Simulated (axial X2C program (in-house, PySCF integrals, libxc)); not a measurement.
## AtBr⁻ along the bond: HF, 2c

Computed with an in-house all-electron X2C program for linear molecules (integrals from PySCF). Two-component (2c) means X2C with spin–orbit coupling and atomic mean-field two-electron Coulomb and Gaunt terms. Basis: At dyall-av2z [11s13p10d5f], Br dyall-av2z [8s9p6d] (cores contracted in-house); Gaussian nuclei, density fitting, unrestricted open shells. Masses: At 209.987 u, Br 78.918 u.

State: Ω = 1/2 (⟨Sz⟩ = 0.32, ⟨Lz⟩ = 0.18 at HF). Dipoles are positive if Br is the positive end and refer to the centre of mass.

Results along the bond:

```
R (Å)    μ (D)  HOMO (eV)  LUMO (eV)
2.812   -4.061      -2.82       4.35
2.941   -4.963      -3.24       4.12
3.038   -5.661      -3.51       3.95
3.135   -6.368      -3.73       3.78
3.232   -7.075      -3.92       3.63
3.345   -7.882      -4.07       3.46
3.458   -8.655      -4.15       3.31
3.604   -9.591      -4.12       3.14
3.781  -10.643      -4.04       2.94
4.040  -12.026      -3.95       2.71
```

Occupations by symmetry block were frozen at the best pattern of an incomplete PBE0 search. The LUMO of an anion is an unbound level whose energy the basis sets.

Run time: the run behind this (2 atoms in its input) took 21 s of wall time on one thread of Arm Neoverse N1. The host was shared with other jobs, which can slow a run.
